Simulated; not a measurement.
```yaml
crystal:
  periodic: [false, false, false]
  atoms:
    - {symbol: C, position_ang: [7.779841, 1.531798, -0.016516]}
    - {symbol: C, position_ang: [6.495076, 1.721050, 0.755163]}
    - {symbol: C, position_ang: [5.229464, 1.163630, 0.001342]}
    - {symbol: C, position_ang: [4.060755, 1.315841, 0.849868]}
    - {symbol: C, position_ang: [2.751961, 0.713892, 0.043125]}
    - {symbol: C, position_ang: [2.732603, -0.534196, 0.070338]}
    - {symbol: C, position_ang: [1.411899, -1.341610, -0.704846]}
    - {symbol: C, position_ang: [0.150073, -1.062978, 0.008160]}
    - {symbol: C, position_ang: [-0.941259, -1.633438, -0.703082]}
    - {symbol: C, position_ang: [-2.249596, -1.506434, -0.019340]}
    - {symbol: C, position_ang: [-3.591183, -2.069457, -0.716427]}
    - {symbol: C, position_ang: [-4.835971, -1.984830, 0.133349]}
    - {symbol: C, position_ang: [-5.302980, -0.467520, 0.665843]}
    - {symbol: C, position_ang: [-5.684221, 0.371934, -0.345203]}
    - {symbol: B, position_ang: [-5.987325, 1.693713, -0.055276]}
    - {symbol: O, position_ang: [-6.220748, 2.152302, 1.220303]}
    - {symbol: O, position_ang: [-6.372529, 2.809452, -0.998635]}
    - {symbol: H, position_ang: [7.661641, 2.096031, -0.992989]}
    - {symbol: H, position_ang: [8.099524, 0.418938, -0.172187]}
    - {symbol: H, position_ang: [8.541984, 1.933757, 0.453355]}
    - {symbol: H, position_ang: [6.326598, 2.815074, 1.037050]}
    - {symbol: H, position_ang: [6.552847, 1.366376, 1.841427]}
    - {symbol: H, position_ang: [5.175835, 1.687160, -0.946309]}
    - {symbol: H, position_ang: [5.487582, -0.076547, 0.010743]}
    - {symbol: H, position_ang: [4.041239, 0.780921, 1.863941]}
    - {symbol: H, position_ang: [3.695145, 2.351493, 1.069449]}
    - {symbol: H, position_ang: [1.841713, 1.041711, 0.930792]}
    - {symbol: H, position_ang: [2.740333, 1.288820, -0.892511]}
    - {symbol: H, position_ang: [3.731165, -0.882602, -0.635126]}
    - {symbol: H, position_ang: [2.698300, -1.315979, 0.933896]}
    - {symbol: H, position_ang: [1.665438, -2.286422, -1.025924]}
    - {symbol: H, position_ang: [1.267375, -0.807638, -1.770849]}
    - {symbol: H, position_ang: [0.199639, -1.509822, 0.900352]}
    - {symbol: H, position_ang: [-0.082331, -0.027244, 0.127774]}
    - {symbol: H, position_ang: [-1.171697, -1.241426, -1.617548]}
    - {symbol: H, position_ang: [-0.846331, -2.718750, -0.995038]}
    - {symbol: H, position_ang: [-2.544102, -0.477881, 0.072058]}
    - {symbol: H, position_ang: [-2.187625, -1.822988, 0.982830]}
    - {symbol: H, position_ang: [-3.877121, -1.475981, -1.652339]}
    - {symbol: H, position_ang: [-3.451720, -3.153569, -0.881215]}
    - {symbol: H, position_ang: [-5.728726, -2.554883, -0.433127]}
    - {symbol: H, position_ang: [-4.714864, -2.643429, 1.112014]}
    - {symbol: H, position_ang: [-4.614920, -0.298567, 1.309830]}
    - {symbol: H, position_ang: [-6.183032, -0.653109, 1.241172]}
    - {symbol: H, position_ang: [-6.257641, -0.081035, -1.049080]}
    - {symbol: H, position_ang: [-4.613303, 0.661282, -0.964453]}
    - {symbol: H, position_ang: [-6.153984, 1.505737, 1.780444]}
    - {symbol: H, position_ang: [-6.102955, 2.492318, -1.831798]}
basis:
  gaussian: {orbitals: def2-SVPD, fitting: {mean_field: def2-universal-jkfit}}
hamiltonian: {xc: {name: wPBEh}}
scf: {omitted_lower_state_checks: [starts]}
output: {forces: true}
```

```sh
$ dft run in.yaml --threads 2 --pin off --events-out ev --progress --plain --max-ram 32768MiB --backend cuda --devices 0, --max-vram 18GiB
```

It prints (some lines left out):

```
Functional definition: wPBEh
1837 factors; integrals over basis functions are off by at most 2.8e-1 eV
1837 factors; integrals over basis functions are off by at most 1.9e-7 eV
mean field evaluation 1: about -19717.8743 eV, gradient 1.2e2 eV
mean field evaluation 2: about -19683.1081 eV, gradient 1.7e2 eV
mean field evaluation 4: about -19753.5396 eV, gradient 1.1e1 eV
mean field evaluation 8: about -19753.8208 eV, gradient 3.1e-1 eV
mean field evaluation 16: about -19753.8211 eV, gradient 2.4e-4 eV
mean field -19753.82105530 eV, -725.9395341616 hartree, gradient 4.8e-5 eV, S^2 0.000000; 0 other end points of the search recorded, 0 dependent functions left out
reference -19753.82116670 eV, -725.9395382554 hartree; 68, 68 occupied and 526, 526 virtual orbitals, 1837 factors
Total energy: -19753.82116670 eV, -725.9395382554 hartree
Atom 0 force    -3.482877    -2.789231    -3.200702 eV/Å
Atom 1 force    -0.853989     0.679074     1.321888 eV/Å
Atom 2 force     3.920694    -2.812597     2.687684 eV/Å
Atom 3 force    -4.387172    -0.202889     0.591986 eV/Å
Atom 4 force    -1.030668    14.926563     6.175050 eV/Å
Atom 5 force     0.360936   -19.015140    -4.402075 eV/Å
Atom 6 force     2.126775     6.724880    -2.179259 eV/Å
Atom 7 force     1.342367     0.668091    -2.347035 eV/Å
Atom 8 force    -3.065837    -3.843567    -0.380145 eV/Å
Atom 9 force    -3.201109     0.169687    -1.052879 eV/Å
Atom 10 force     1.028556     0.496730     0.175198 eV/Å
Atom 11 force    -2.331277    -0.819026     2.186610 eV/Å
Atom 12 force    -2.946223    -8.400320    -1.604528 eV/Å
Atom 13 force     6.255114     0.312104    -5.009857 eV/Å
Atom 14 force    -4.213389     9.670911     0.708097 eV/Å
Atom 15 force    -0.105600     5.388987    -5.405092 eV/Å
Atom 16 force     1.080542    -2.648460     3.097158 eV/Å
Atom 17 force     0.325941    -0.926148     0.605666 eV/Å
Atom 18 force    -0.925871     1.711477    -0.067929 eV/Å
Atom 19 force     4.290926     2.419156     2.681832 eV/Å
Atom 20 force     0.203618    -0.707414    -0.976433 eV/Å
Atom 21 force    -0.038560    -0.494006    -1.326327 eV/Å
Atom 22 force    -0.220685    -0.356602    -0.705385 eV/Å
Atom 23 force    -0.778957     3.300002    -1.000401 eV/Å
Atom 24 force     0.583799     0.528193    -1.297857 eV/Å
Atom 25 force     0.922637    -0.262983    -0.207369 eV/Å
Atom 26 force     1.825091     0.009680    -2.903034 eV/Å
Atom 27 force    -0.664852    -0.301592    -0.078801 eV/Å
Atom 28 force    -2.429001     0.103287     1.741475 eV/Å
Atom 29 force     0.752479     2.321324    -0.323230 eV/Å
Atom 30 force     0.476800    -2.880741     0.117068 eV/Å
Atom 31 force     0.540051    -0.786477     1.869923 eV/Å
Atom 32 force     0.099902    -1.672136     4.383395 eV/Å
Atom 33 force     0.352349     1.213399     0.278000 eV/Å
Atom 34 force     0.225026     1.786046    -3.185364 eV/Å
Atom 35 force     0.481377     0.449256     0.599646 eV/Å
Atom 36 force     0.337581     1.347566     0.195763 eV/Å
Atom 37 force    -0.129368    -1.004190     1.723890 eV/Å
Atom 38 force     1.001498    -0.972616     0.607936 eV/Å
Atom 39 force     0.015081     0.270094    -0.723861 eV/Å
Atom 40 force     1.669429     1.491482     1.030653 eV/Å
Atom 41 force    -0.098605     1.241358    -1.677055 eV/Å
Atom 42 force     5.214928     2.374533     4.388417 eV/Å
Atom 43 force    -1.011884    -0.642796     0.987304 eV/Å
Atom 44 force    -2.050231    -1.463070    -2.550966 eV/Å
Atom 45 force    -2.352410    -0.725411     0.843700 eV/Å
Atom 46 force     0.609305    -5.705025     5.586729 eV/Å
Atom 47 force     0.275763    -0.171443    -1.979484 eV/Å
Dipole moment:     0.410293    -0.732607    -0.035902 e Å
Checks for a lower state left out: starts
```

It took 8.5 s on 2 threads of AMD EPYC 7R13 on a shared host and a share (18 GiB) of an NVIDIA H100 80GB HBM3, peak host memory 1.1 GiB.
